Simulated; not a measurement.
Results of a calculation; reference values are marked as such.
Minus the highest occupied eigenvalue as an estimate of the ionisation energy, Np40+ to Np59+. The LB94 potential has the -1/r tail that LDA and GGA lack but no energy functional. Level of theory: scalar-relativistic Kohn-Sham, LB94 model potential, spin-polarised, spherical densities, finite nucleus; open shells are filled with parallel spins first (spin-orbit coupling, left out, can overturn this in heavy ions); Fermi nuclear charge, rms radius 5.7436 fm (a radial shooting solver on a logarithmic mesh with Libxc functionals).

Np40+: configuration [Kr] 4d10 4f7; HOMO 4f up; -e(HOMO) (eV) 1847.1; <r> (bohr) 0.309; IE, NIST (eV) 1820; kind theory
Np41+: configuration [Kr] 4d10 4f6; HOMO 4f up; -e(HOMO) (eV) 1919.0; <r> (bohr) 0.306; IE, NIST (eV) 1910; kind theory
Np42+: configuration [Kr] 4d10 4f5; HOMO 4f up; -e(HOMO) (eV) 1992.0; <r> (bohr) 0.303; IE, NIST (eV) 1990; kind theory
Np43+: configuration [Kr] 4d10 4f4; HOMO 4f up; -e(HOMO) (eV) 2065.9; <r> (bohr) 0.300; IE, NIST (eV) 2070; kind theory
Np44+: configuration [Kr] 4d10 4f3; HOMO 4f up; -e(HOMO) (eV) 2140.8; <r> (bohr) 0.298; IE, NIST (eV) 2140; kind theory
Np45+: configuration [Kr] 4d10 4f2; HOMO 4f up; -e(HOMO) (eV) 2216.7; <r> (bohr) 0.295; IE, NIST (eV) 2230; kind theory
Np46+: configuration [Kr] 4d10 4f1; HOMO 4f up; -e(HOMO) (eV) 2293.5; <r> (bohr) 0.292; IE, NIST (eV) 2310; kind theory
Np47+: configuration [Kr] 4d10; HOMO 4d; -e(HOMO) (eV) 2697.6; <r> (bohr) 0.314; IE, NIST (eV) 2675; kind theory
Np48+: configuration [Kr] 4d9; HOMO 4d down; -e(HOMO) (eV) 2770.0; <r> (bohr) 0.312; IE, NIST (eV) 2745; kind theory
Np49+: configuration [Kr] 4d8; HOMO 4d down; -e(HOMO) (eV) 2842.9; <r> (bohr) 0.311; IE, NIST (eV) 2817; kind theory
Np50+: configuration [Kr] 4d7; HOMO 4d down; -e(HOMO) (eV) 2916.5; <r> (bohr) 0.309; IE, NIST (eV) 2894; kind theory
Np51+: configuration [Kr] 4d6; HOMO 4d down; -e(HOMO) (eV) 2990.7; <r> (bohr) 0.307; IE, NIST (eV) 2969; kind theory
Np52+: configuration [Kr] 4d5; HOMO 4d up; -e(HOMO) (eV) 3075.8; <r> (bohr) 0.305; IE, NIST (eV) 3041; kind theory
Np53+: configuration [Kr] 4d4; HOMO 4d up; -e(HOMO) (eV) 3151.4; <r> (bohr) 0.304; IE, NIST (eV) 3181; kind theory
Np54+: configuration [Kr] 4d3; HOMO 4d up; -e(HOMO) (eV) 3227.6; <r> (bohr) 0.302; IE, NIST (eV) 3255; kind theory
Np55+: configuration [Kr] 4d2; HOMO 4d up; -e(HOMO) (eV) 3304.3; <r> (bohr) 0.300; IE, NIST (eV) 3338; kind theory
Np56+: configuration [Kr] 4d1; HOMO 4d up; -e(HOMO) (eV) 3381.7; <r> (bohr) 0.298; IE, NIST (eV) 3413; kind theory
Np57+: configuration [Kr]; HOMO 4p; -e(HOMO) (eV) 3810.7; <r> (bohr) 0.300; IE, NIST (eV) 3718; kind theory
Np58+: configuration [Ar] 3d10 4s2 4p5; HOMO 4p down; -e(HOMO) (eV) 3888.2; <r> (bohr) 0.299; IE, NIST (eV) 3792; kind theory
Np59+: configuration [Ar] 3d10 4s2 4p4; HOMO 4p down; -e(HOMO) (eV) 3966.5; <r> (bohr) 0.297; IE, NIST (eV) 3872; kind theory

Reference values: NIST Atomic Spectra Database (exp. = measured, semi-emp. = semi-empirical, theory = theoretical value adopted there). Open shells are spherical and high-spin; term and fine-structure splittings are not resolved. Spin-orbit splitting is averaged out at the scalar-relativistic level.

Timing: 20 timed runs behind this took 0.33 to 0.44 s of wall time each (median 0.38 s), on one thread (processor not recorded).
